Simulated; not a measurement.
Program: an electronic-structure code.

Input file:

```yaml
crystal:
  periodic: [false, false, false]
  atoms:
    - { symbol: Si, position_ang: [-0.4968, 0.3312, 1.385] }
    - { symbol: C, position_ang: [0.7055, 0.1566, -0.4193] }
    - { symbol: C, position_ang: [0.1139, -0.9946, -1.2197] }
    - { symbol: H, position_ang: [0.0876, 1.2746, 2.3204] }
    - { symbol: H, position_ang: [-1.9086, 0.0878, 1.1472] }
    - { symbol: H, position_ang: [-0.0282, -0.9817, 1.901] }
    - { symbol: H, position_ang: [-0.1347, 1.2416, -0.1731] }
    - { symbol: F, position_ang: [-0.8998, 2.0049, 0.3596] }
    - { symbol: H, position_ang: [1.0774, 0.9121, -1.1314] }
    - { symbol: H, position_ang: [1.6027, -0.1623, 0.106] }
    - { symbol: H, position_ang: [-0.1549, -1.8226, -0.5677] }
    - { symbol: H, position_ang: [-0.7848, -0.6781, -1.7461] }
    - { symbol: H, position_ang: [0.8208, -1.3694, -1.9618] }
basis:
  gaussian: { orbitals: "6-31G*" }
hamiltonian:
  xc: pbe0
neb:
  order_check: false
  images: 7
  f_tol: 0.03
  max_iterations: 60
  final_atoms:
    - { symbol: Si, position_ang: [-0.4968, 0.3312, 1.385] }
    - { symbol: C, position_ang: [0.7055, 0.1566, -0.4193] }
    - { symbol: C, position_ang: [0.1139, -0.9946, -1.2197] }
    - { symbol: H, position_ang: [0.0876, 1.2746, 2.3204] }
    - { symbol: H, position_ang: [-1.9086, 0.0878, 1.1472] }
    - { symbol: H, position_ang: [-0.0282, -0.9817, 1.901] }
    - { symbol: H, position_ang: [-0.1347, 1.2416, -0.1731] }
    - { symbol: F, position_ang: [-0.8998, 2.0049, 0.3596] }
    - { symbol: H, position_ang: [1.0774, 0.9121, -1.1314] }
    - { symbol: H, position_ang: [1.6027, -0.1623, 0.106] }
    - { symbol: H, position_ang: [-0.1549, -1.8226, -0.5677] }
    - { symbol: H, position_ang: [-0.7848, -0.6781, -1.7461] }
    - { symbol: H, position_ang: [0.8208, -1.3694, -1.9618] }
  initial_path:
    images:
      - { positions_ang: [[-0.4968, 0.3312, 1.385], [0.7055, 0.1566, -0.4193], [0.1139, -0.9946, -1.2197], [0.0876, 1.2746, 2.3204], [-1.9086, 0.0878, 1.1472], [-0.0282, -0.9817, 1.901], [-0.1347, 1.2416, -0.1731], [-0.8998, 2.0049, 0.3596], [1.0774, 0.9121, -1.1314], [1.6027, -0.1623, 0.106], [-0.1549, -1.8226, -0.5677], [-0.7848, -0.6781, -1.7461], [0.8208, -1.3694, -1.9618]] }
      - { positions_ang: [[-0.4968, 0.3312, 1.385], [0.7055, 0.1566, -0.4193], [0.1139, -0.9946, -1.2197], [0.0876, 1.2746, 2.3204], [-1.9086, 0.0878, 1.1472], [-0.0282, -0.9817, 1.901], [-0.1347, 1.2416, -0.1731], [-0.8998, 2.0049, 0.3596], [1.0774, 0.9121, -1.1314], [1.6027, -0.1623, 0.106], [-0.1549, -1.8226, -0.5677], [-0.7848, -0.6781, -1.7461], [0.8208, -1.3694, -1.9618]] }
      - { positions_ang: [[-0.4968, 0.3312, 1.385], [0.7055, 0.1566, -0.4193], [0.1139, -0.9946, -1.2197], [0.0876, 1.2746, 2.3204], [-1.9086, 0.0878, 1.1472], [-0.0282, -0.9817, 1.901], [-0.1347, 1.2416, -0.1731], [-0.8998, 2.0049, 0.3596], [1.0774, 0.9121, -1.1314], [1.6027, -0.1623, 0.106], [-0.1549, -1.8226, -0.5677], [-0.7848, -0.6781, -1.7461], [0.8208, -1.3694, -1.9618]] }
      - { positions_ang: [[-0.4968, 0.3312, 1.385], [0.7055, 0.1566, -0.4193], [0.1139, -0.9946, -1.2197], [0.0876, 1.2746, 2.3204], [-1.9086, 0.0878, 1.1472], [-0.0282, -0.9817, 1.901], [-0.1347, 1.2416, -0.1731], [-0.8998, 2.0049, 0.3596], [1.0774, 0.9121, -1.1314], [1.6027, -0.1623, 0.106], [-0.1549, -1.8226, -0.5677], [-0.7848, -0.6781, -1.7461], [0.8208, -1.3694, -1.9618]] }
      - { positions_ang: [[-0.4968, 0.3312, 1.385], [0.7055, 0.1566, -0.4193], [0.1139, -0.9946, -1.2197], [0.0876, 1.2746, 2.3204], [-1.9086, 0.0878, 1.1472], [-0.0282, -0.9817, 1.901], [-0.1347, 1.2416, -0.1731], [-0.8998, 2.0049, 0.3596], [1.0774, 0.9121, -1.1314], [1.6027, -0.1623, 0.106], [-0.1549, -1.8226, -0.5677], [-0.7848, -0.6781, -1.7461], [0.8208, -1.3694, -1.9618]] }
      - { positions_ang: [[-0.4968, 0.3312, 1.385], [0.7055, 0.1566, -0.4193], [0.1139, -0.9946, -1.2197], [0.0876, 1.2746, 2.3204], [-1.9086, 0.0878, 1.1472], [-0.0282, -0.9817, 1.901], [-0.1347, 1.2416, -0.1731], [-0.8998, 2.0049, 0.3596], [1.0774, 0.9121, -1.1314], [1.6027, -0.1623, 0.106], [-0.1549, -1.8226, -0.5677], [-0.7848, -0.6781, -1.7461], [0.8208, -1.3694, -1.9618]] }
      - { positions_ang: [[-0.4968, 0.3312, 1.385], [0.7055, 0.1566, -0.4193], [0.1139, -0.9946, -1.2197], [0.0876, 1.2746, 2.3204], [-1.9086, 0.0878, 1.1472], [-0.0282, -0.9817, 1.901], [-0.1347, 1.2416, -0.1731], [-0.8998, 2.0049, 0.3596], [1.0774, 0.9121, -1.1314], [1.6027, -0.1623, 0.106], [-0.1549, -1.8226, -0.5677], [-0.7848, -0.6781, -1.7461], [0.8208, -1.3694, -1.9618]] }
      - { positions_ang: [[-0.4968, 0.3312, 1.385], [0.7055, 0.1566, -0.4193], [0.1139, -0.9946, -1.2197], [0.0876, 1.2746, 2.3204], [-1.9086, 0.0878, 1.1472], [-0.0282, -0.9817, 1.901], [-0.1347, 1.2416, -0.1731], [-0.8998, 2.0049, 0.3596], [1.0774, 0.9121, -1.1314], [1.6027, -0.1623, 0.106], [-0.1549, -1.8226, -0.5677], [-0.7848, -0.6781, -1.7461], [0.8208, -1.3694, -1.9618]] }
      - { positions_ang: [[-0.4968, 0.3312, 1.385], [0.7055, 0.1566, -0.4193], [0.1139, -0.9946, -1.2197], [0.0876, 1.2746, 2.3204], [-1.9086, 0.0878, 1.1472], [-0.0282, -0.9817, 1.901], [-0.1347, 1.2416, -0.1731], [-0.8998, 2.0049, 0.3596], [1.0774, 0.9121, -1.1314], [1.6027, -0.1623, 0.106], [-0.1549, -1.8226, -0.5677], [-0.7848, -0.6781, -1.7461], [0.8208, -1.3694, -1.9618]] }
```

Launched with:

```bash
$ dft run input.yaml --threads 2 --pin off --max-ram 3072MiB --backend cpu --events-out ev --progress --plain --runs-dir out
```

Task: What happens?

Result: The input was rejected before any iteration.

```
Error: invalid value for `neb.final_atoms`: is identical to crystal.atoms — the two endpoints must differ for a path to exist
```
